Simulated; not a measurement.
No+, configuration [Rn] 5f14 6d1 (not the ground configuration).

Calculated with a radial shooting solver on a logarithmic mesh with Libxc functionals: scalar-relativistic Kohn-Sham, r2SCAN, spin-polarised, spherical densities, finite nucleus; open shells are filled with parallel spins first (spin-orbit coupling, left out, can overturn this in heavy ions); meta-GGA in the generalised Kohn-Sham scheme; Fermi nuclear charge, rms radius 5.9 fm (estimated from 0.836 A^(1/3) + 0.57 fm).

Energy parts (eV):
| part | energy |
|---|---|
| total | -994459.55 |
| kinetic | 1229030.80 |
| electron-nucleus | -2572277.47 |
| Hartree | 364339.78 |
| exchange-correlation | -15552.66 |

Orbitals (lengths in bohr, moments of r in powers of bohr; <r^-3> diverges for s and p1/2):
[
 {"orbital": "1s down", "occ.": "1", "eigenvalue (eV)": "-150101.5", "<r^-3>": "-"},
 {"orbital": "1s up", "occ.": "1", "eigenvalue (eV)": "-150101.5", "<r^-3>": "-"},
 {"orbital": "2s up", "occ.": "1", "eigenvalue (eV)": "-29289.10", "<r^-3>": "-"},
 {"orbital": "2s down", "occ.": "1", "eigenvalue (eV)": "-29289.08", "<r^-3>": "-"},
 {"orbital": "2p up", "occ.": "3", "eigenvalue (eV)": "-23312.96", "<r^-3>": "74760"},
 {"orbital": "2p down", "occ.": "3", "eigenvalue (eV)": "-23312.95", "<r^-3>": "74760"},
 {"orbital": "3s down", "occ.": "1", "eigenvalue (eV)": "-7648.728", "<r^-3>": "-"},
 {"orbital": "3s up", "occ.": "1", "eigenvalue (eV)": "-7648.717", "<r^-3>": "-"},
 {"orbital": "3p down", "occ.": "3", "eigenvalue (eV)": "-6023.321", "<r^-3>": "18940"},
 {"orbital": "3p up", "occ.": "3", "eigenvalue (eV)": "-6023.310", "<r^-3>": "18940"},
 {"orbital": "3d down", "occ.": "5", "eigenvalue (eV)": "-4830.528", "<r^-3>": "1884"},
 {"orbital": "3d up", "occ.": "5", "eigenvalue (eV)": "-4830.526", "<r^-3>": "1884"},
 {"orbital": "4s up", "occ.": "1", "eigenvalue (eV)": "-2071.054", "<r^-3>": "-"},
 {"orbital": "4s down", "occ.": "1", "eigenvalue (eV)": "-2071.052", "<r^-3>": "-"},
 {"orbital": "4p up", "occ.": "3", "eigenvalue (eV)": "-1541.268", "<r^-3>": "5260"},
 {"orbital": "4p down", "occ.": "3", "eigenvalue (eV)": "-1541.268", "<r^-3>": "5260"},
 {"orbital": "4d up", "occ.": "5", "eigenvalue (eV)": "-1084.345", "<r^-3>": "487.1"},
 {"orbital": "4d down", "occ.": "5", "eigenvalue (eV)": "-1084.343", "<r^-3>": "487.1"},
 {"orbital": "4f down", "occ.": "7", "eigenvalue (eV)": "-628.9627", "<r^-3>": "112.6"},
 {"orbital": "4f up", "occ.": "7", "eigenvalue (eV)": "-628.9606", "<r^-3>": "112.6"},
 {"orbital": "5s down", "occ.": "1", "eigenvalue (eV)": "-483.5396", "<r^-3>": "-"},
 {"orbital": "5s up", "occ.": "1", "eigenvalue (eV)": "-483.5376", "<r^-3>": "-"},
 {"orbital": "5p down", "occ.": "3", "eigenvalue (eV)": "-313.8530", "<r^-3>": "1359"},
 {"orbital": "5p up", "occ.": "3", "eigenvalue (eV)": "-313.8381", "<r^-3>": "1359"},
 {"orbital": "5d down", "occ.": "5", "eigenvalue (eV)": "-155.6941", "<r^-3>": "106.9"},
 {"orbital": "5d up", "occ.": "5", "eigenvalue (eV)": "-155.6687", "<r^-3>": "106.9"},
 {"orbital": "6s up", "occ.": "1", "eigenvalue (eV)": "-71.2740", "<r^-3>": "-"},
 {"orbital": "6s down", "occ.": "1", "eigenvalue (eV)": "-71.1931", "<r^-3>": "-"},
 {"orbital": "6p up", "occ.": "3", "eigenvalue (eV)": "-32.8980", "<r^-3>": "192.6"},
 {"orbital": "6p down", "occ.": "3", "eigenvalue (eV)": "-32.5670", "<r^-3>": "195.6"},
 {"orbital": "5f up", "occ.": "7", "eigenvalue (eV)": "-12.1679", "<r^-3>": "13.16"},
 {"orbital": "5f down", "occ.": "7", "eigenvalue (eV)": "-12.0886", "<r^-3>": "13.26"},
 {"orbital": "6d up", "occ.": "1", "eigenvalue (eV)": "-5.6199", "<r^-3>": "3.861"},
 {"orbital": "6d down", "occ.": "0", "eigenvalue (eV)": "-4.6449", "<r^-3>": "4.215"}
]

The highest occupied level is 6d up at -5.620 eV. The density falls to 0.001 e/bohr^3 at r = 4.07 bohr.

Timing: the calculation behind this took 0.35 s of wall time on one thread (processor not recorded).
